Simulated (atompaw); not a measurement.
Reading a pseudo-wave (francium (Fr))

Columns: radius, all-electron u(r) and pseudo u(r) of the 7s shell (level -2.37 eV) of francium in the configuration [Xe] 4f14 5d10 6s2 6p6 6d0 7s0.75 7p0.25; PBEsol, scalar-relativistic, PAW (atompaw) scheme, atompaw 4.2.0.5.

```csv
r (bohr),all-electron,pseudo
0.115,0.0652,-0.0982
0.231,-0.0729,-0.1933
0.346,-0.0503,-0.2797
0.462,0.0730,-0.3558
0.577,0.1332,-0.4175
0.692,0.1107,-0.4634
0.808,0.0384,-0.4927
0.923,-0.0465,-0.5045
1.038,-0.1218,-0.4996
1.154,-0.1771,-0.4792
1.269,-0.2085,-0.4453
1.385,-0.2181,-0.3998
1.500,-0.2092,-0.3460
1.615,-0.1859,-0.2863
1.731,-0.1517,-0.2227
1.846,-0.1104,-0.1585
1.962,-0.0643,-0.0947
2.077,-0.0162,-0.0339
2.192,0.0323,0.0233
2.308,0.0805,0.0770
2.423,0.1265,0.1258
2.538,0.1700,0.1705
2.654,0.2110,0.2115
2.769,0.2484,0.2487
2.885,0.2828,0.2829
3.000,0.3136,0.3136
```

**Question.** How many radial nodes do the two functions have?

**Answer.** The all-electron 7s function has n − l − 1 = 6 (the table is too coarse to show those close to the nucleus); the pseudo-wave has 1, since 1 lower shell of the same l stays in the valence.

**Question.** Is the pseudo-wave norm-conserving?

**Answer.** No, it belongs to a PAW set: the norm inside the radius is not constrained, and the difference is carried by the augmentation charge.

The atompaw run behind this took 10 s (wall time) on one thread (processor not recorded).
